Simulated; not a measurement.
Q: All-electron atom: Th18+ in [Xe] 4f14 5d4. All-electron calculation, scalar-relativistic Kohn-Sham, r2SCAN, spin-polarised, spherical densities, finite nucleus; open shells are filled with parallel spins first (spin-orbit coupling, left out, can overturn this in heavy ions); meta-GGA in the generalised Kohn-Sham scheme; Fermi nuclear charge, rms radius 5.7848 fm. Program: a radial shooting solver on a logarithmic mesh with Libxc functionals. Some entries of the table are withheld. Estimate them.

orbital,occ.,eigenvalue (eV),<r> (bohr)
1s down,1,-110403.4,0.01410
1s up,1,-110403.4,0.01410
2s up,1,-20806.62,0.05922
2s down,1,-20805.17,0.05921
2p up,3,-17479.72,0.05486
2p down,3,-17478.51,0.05486
3s up,1,-5496.771,0.1526
3s down,1,-5496.488,0.1526
3p up,3,-4564.108,0.1563
3p down,3,-4563.718,0.1563
3d up,5,-3724.248,0.1422
3d down,5,-3723.316,0.1422
4s up,1,-1652.758,0.3309
4s down,1,-1651.667,0.3311
4p up,3,-1345.722,0.3549
4p down,3,-1344.810,0.3550
4d up,5,-1025.416,0.3685
4d down,5,-1024.230,0.3684
4f up,7,-683.2950,(1)
4f down,7,-681.8780,(2)
5s up,1,-622.2690,0.6787
5s down,1,-616.2373,0.6757
5p up,3,-523.0032,(3)
5p down,3,-515.8877,(4)
5d up,4,-410.9405,(5)
5d down,0,-402.9620,(6)

A: 
(1) 4f up <r> (bohr): 0.3660
(2) 4f down <r> (bohr): 0.3653
(3) 5p up <r> (bohr): 0.7460
(4) 5p down <r> (bohr): 0.7430
(5) 5d up <r> (bohr): 0.8304
(6) 5d down <r> (bohr): 0.8274

The calculation behind this took 0.17 s on one thread (processor not recorded).
